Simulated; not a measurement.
Ideal-gas functions of `O=C=[N][AlH][F]` at 800 K and 1 bar, from a frequency run at PBE0-D4/def2-TZVP.

Molar mass 89.0 g/mol, point group Cs (symmetry number 1), electronic degeneracy 1, moments of inertia 24.299, 302.179, 326.478 u Å². Harmonic wavenumbers (cm⁻¹, unscaled): 43, 84, 249, 489, 570, 645, 657, 664, 869, 1513, 2027, 2405.

Use S(trans) = R[1.5 ln M + 2.5 ln T − 1.1517]; rotational temperatures θ = 24.2544 K / I; S(rot) = R[ln(√π/σ · √(T³/θAθBθC)) + 1.5]; for each mode x = 1.438777 ν̃/T, S = R[x/(eˣ − 1) − ln(1 − e⁻ˣ)] and H = RT x/(eˣ − 1); 1 cm⁻¹ = 0.0119627 kJ/mol; R = 8.31446 J/(mol·K).

Q: By hand: the entropy, in J/(mol·K).

A: Translation 185.4. Rotation: θ = 0.9982, 0.0803, 0.0743 K, giving 121.9. Vibration, mode by mode: 29.60, 24.04, 15.06, 9.65, 8.46, 7.53, 7.39, 7.32, 5.40, 2.16, 1.03, 0.59, in all 118.2. Electronic 0.0. Sum 425.5 J/(mol·K).

Q: By hand: H − E and G − E in kJ/mol, counted from the electronic energy.

A: Zero-point energy ½ × 10215 × 0.0119627 = 61.1; thermal vibration 41.3; translation, rotation and pV give 4 RT = 26.6. H − E = 129.0 kJ/mol, and G − E = 129.0 − 800 × 425.5/1000 = -211.4 kJ/mol.

Vibration gives 28 % of the entropy, 53.6 J/(mol·K) of it from the modes under 150 cm⁻¹: soft modes count most, and the harmonic formula is weakest for them. The sum counts one conformer and one mirror image; others add a mixing term.

Wall-clock times of runs on this molecule (6 atoms): PBE0-D4/def2-TZVP relaxation, 35 s; PBE0-D4/def2-TZVP vibrational analysis, 80 s. They ran on 2 threads of AMD EPYC 7R13. The hosts were shared, and the program was a development build.
